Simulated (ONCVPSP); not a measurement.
Building the ONCV potential for francium (Fr) (PBE, fully relativistic).

ONCVPSP 4.0.1 input, shortened (lines: element, Z, core and valence counts, functional; n l f; lmax; l rc ep ncon nbas qcut; lloc lpopt rc5 dvloc0; l nproj debl; icmod fcfact rcfact), PBE, fully relativistic:

```
  Fr 87.00   13    2        4      upf
    1    0    2.00
    2    0    2.00
    2    1    6.00
    3    0    2.00
    3    1    6.00
    3    2   10.00
    4    0    2.00
    4    1    6.00
    4    2   10.00
    4    3   14.00
    5    0    2.00
    5    1    6.00
    5    2   10.00
    6    0    2.00
    6    1    6.00
    2
    0    2.45    0.00    5   10    4.10
    1    3.65    0.00    4    7    4.40
    2    3.10    0.41    5    8    3.30
    4    5    1.70    3.00
    0    2    0.60
    1    2    2.10
    2    2    2.50
    1    0.75    0.00
```

Open shells are filled in proportion to 2j + 1.

In the s channel the program set the typed energies aside and used -1.232, 0.250 Ha. In the d channel the program set the typed energies aside and used 0.050, 2.550 Ha (j = l + 1/2; the other j can differ).

Calculated quality:

- Cutoffs needed: 7.5 Ha and 21 Ha (the cutoffs (Ha) at which the residual kinetic energy of the hardest occupied pseudo-wave falls to 1 and 0.1 mHa per electron)
- Ghost test: no bound ghost flagged but for a GHOST(-) flag that falls on a real empty level of the atom; GHOST(+) flagged for s at 66.1 eV, p3/2 at 87.0 eV
- Largest excitation error: +2.6 meV (all-electron minus pseudo) for 6s2 6p6 7p1, out of 4 test configurations
- rms error of d²Exc/dni dnj: 10.06 mHa without and 3.04 mHa with the model core

Generation and tests took about 7.6 s on one core of a shared server CPU.
